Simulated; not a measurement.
The numbers below are computed, except where a source is named.
U XVII, configuration [Xe] 4f14 5d8 (the NIST ground configuration).

Code: a radial shooting solver on a logarithmic mesh with Libxc functionals. Model: Dirac Kohn-Sham, LB94 model potential, spin-unpolarised, spherical densities, finite nucleus; open shells fill j = l - 1/2 first; Fermi nuclear charge, rms radius 5.8571 fm.

Energy parts (hartree):
kinetic: 34321.5066
electron-nucleus: -71456.7993
Hartree: 9614.7311
(The LB94 potential has no energy functional, so no total or exchange-correlation energy is given.)

Orbitals (lengths in bohr, moments of r in powers of bohr; <r^-3> diverges for s and p1/2; r(max) is where P^2 peaks):
\begin{tabular}{lrrrrrrr}
orbital & occ. & eigenvalue (hartree) & <r> & <1/r> & <r^-3> & r(max) & small-component weight \\ \hline
1s1/2 & 2 & -4274.179 & 0.01364 & 122.5 & - & 0.008124 & 1.27e-01 \\
2s1/2 & 2 & -808.2941 & 0.05646 & 31.01 & - & 0.04852 & 3.01e-02 \\
2p1/2 & 2 & -781.2739 & 0.04565 & 31.04 & - & 0.03456 & 3.03e-02 \\
2p3/2 & 4 & -639.6135 & 0.05589 & 22.83 & 35530 & 0.04353 & 2.56e-02 \\
3s1/2 & 2 & -212.7061 & 0.1470 & 11.28 & - & 0.1369 & 1.03e-02 \\
3p1/2 & 2 & -200.0901 & 0.1379 & 11.21 & - & 0.1267 & 1.03e-02 \\
3p3/2 & 4 & -167.4689 & 0.1563 & 9.047 & 8811 & 0.1444 & 8.92e-03 \\
3d3/2 & 4 & -146.9864 & 0.1347 & 8.954 & 1571 & 0.1110 & 8.82e-03 \\
3d5/2 & 6 & -140.3563 & 0.1402 & 8.516 & 1208 & 0.1158 & 8.48e-03 \\
4s1/2 & 2 & -62.43238 & 0.3199 & 4.829 & - & 0.3049 & 3.73e-03 \\
4p1/2 & 2 & -56.70209 & 0.3178 & 4.733 & - & 0.3006 & 3.65e-03 \\
4p3/2 & 4 & -48.22094 & 0.3542 & 3.983 & 2312 & 0.3353 & 3.11e-03 \\
4d3/2 & 4 & -38.93507 & 0.3505 & 3.813 & 388.7 & 0.3230 & 2.91e-03 \\
4d5/2 & 6 & -37.36688 & 0.3613 & 3.659 & 290.7 & 0.3330 & 2.78e-03 \\
4f5/2 & 6 & -25.18561 & 0.3489 & 3.407 & 72.52 & 0.2823 & 2.46e-03 \\
4f7/2 & 8 & -24.77139 & 0.3542 & 3.349 & 67.87 & 0.2867 & 2.41e-03 \\
5s1/2 & 2 & -22.11437 & 0.6554 & 2.197 & - & 0.6275 & 1.27e-03 \\
5p1/2 & 2 & -19.83681 & 0.6778 & 2.097 & - & 0.6439 & 1.18e-03 \\
5p3/2 & 4 & -17.67493 & 0.7495 & 1.821 & 590.3 & 0.7137 & 9.98e-04 \\
5d3/2 & 4 & -14.22436 & 0.8142 & 1.639 & 87.28 & 0.7629 & 8.40e-04 \\
5d5/2 & 4 & -13.87609 & 0.8354 & 1.586 & 65.05 & 0.7840 & 8.04e-04 \\
\end{tabular}

The highest occupied level is 5d5/2 at -377.59 eV. Summed over all electrons, <r^2> = 15.61 bohr^2, which gives a Langevin (diamagnetic) susceptibility term of -12.4 x 10^-6 cm^3/mol.

Time and hardware: the calculation behind this took 0.31 s of wall time on one thread (processor not recorded).
